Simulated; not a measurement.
Ionisation of the astatine ion At+, [Hg] 6p4, to [Hg] 6p3 as the strength of local exchange is varied. All-electron calculation, scalar-relativistic Kohn-Sham, Slater X-alpha exchange (alpha = 2/3 is LDA exchange), no correlation, spin-polarised, spherical densities, finite nucleus; open shells are filled with parallel spins first (spin-orbit coupling, left out, can overturn this in heavy ions); Fermi nuclear charge, rms radius 5.5391 fm. Program: a radial shooting solver on a logarithmic mesh with Libxc functionals.

alpha,E(At+) (hartree),exchange (hartree),IE (eV),-e of the level emptied (eV),<r> of it (bohr)
0.667,-22838.9257,-390.1105,16.381,12.566 (6p),2.506
0.816,-22926.8191,-479.1092,17.769,13.950 (6p),2.430
0.867,-22956.9817,-509.7269,18.258,14.441 (6p),2.406
0.898,-22975.3354,-528.3763,18.559,14.744 (6p),2.391
0.957,-23010.3073,-563.9509,19.139,15.328 (6p),2.364

NIST Atomic Spectra Database: 17.88 eV (semi-empirical). The Delta-SCF value meets it near alpha = 0.83. Open shells are spherical and high-spin; term and fine-structure splittings are not resolved. Spin-orbit splitting is averaged out at the scalar-relativistic level.

Timing: 10 timed runs behind this took 0.36 to 0.38 s of wall time each (median 0.37 s), on one thread (processor not recorded).
